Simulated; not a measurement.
Reactions of `CB(O)Br`.

Computed with an electronic-structure code on PBE0-D4/def2-TZVP structures; ΔE is electronic, products minus reactants. CCSD(T)/CBS adds triple-zeta CCSD(T) − MP2 to the extrapolated MP2 energy (def2 sets, frozen cores). This one scheme is used for every species. DFT in def2-TZVPP. def2 core potentials past Kr. For Br, Sn, Te, Ti outer-core shells are correlated without core-valence functions, which leaves a few kJ/mol of doubt a bond. Scalar relativity is left out up to krypton. Each species was taken in one conformer, which may not be the lowest.

```tsv
reaction	ωB97X-V (kJ/mol)	CCSD/CBS(def2) (kJ/mol)	CCSD(T)/CBS(def2) (kJ/mol)
`CB(O)Br` + `OB[TeH]` → `OB(O)Br` + `CB[TeH]`	1	-2	-1
`CB(O)Br` + `C=O` → `CB(O)C=O` + HBr	80	83	83
`CB(O)Br` + `[NH2][Ti]([OH])([Cl])[Cl]` → `CB(Cl)Br` + `[NH2][Ti]([OH])([OH])[Cl]`	85	87	89
`CB(O)Br` + `BC` → `BCB(C)O` + HBr	74	76	75
`CB(O)Br` + `C=C(N)[SiH2][SiH3]` → `C=C(N)B(C)O` + `[SiH3][SiH2]Br`	-22	-23	-21
`CB(O)Br` + `N[CH2][SnH2][NH2]` → `CB(O)CN` + `[NH2][SnH2][Br]`	-47	-46	-41
`CB(O)Br` + `OCF` → `CB(O)OCF` + HBr	-38	-37	-35
`CB(O)Br` + `FC(Cl)Cl` → `CBO` + `FC(Cl)(Cl)Br`	175	180	176
`CB(O)Br` + `FC(F)(F)C1=CC(C(F)(F)F)=[O+][Al-]([F])([F])[O]1` → `C[B-]1(O)OC(C(F)(F)F)=CC(C(F)(F)F)=[O+]1` + `[F][Al]([F])[Br]`	94	97	92
`CB(O)Br` + `BC#CBO` → `BB(O)Br` + `CC#CBO`	102	104	105
```

Largest T1 diagnostic: 0.024, for `[NH2][Ti]([OH])([Cl])[Cl]`.

Wall times of runs on species here: PBE0-D4/def2-TZVP vibrational analysis (25 runs), 3.5 s to 3.7 min each. They ran on 2 to 4 threads of various AMD EPYC, Arm Neoverse and Intel Xeon processors (where recorded), plus one NVIDIA H100 GPU for one of the runs. Some shared hosts and GPUs; development build.
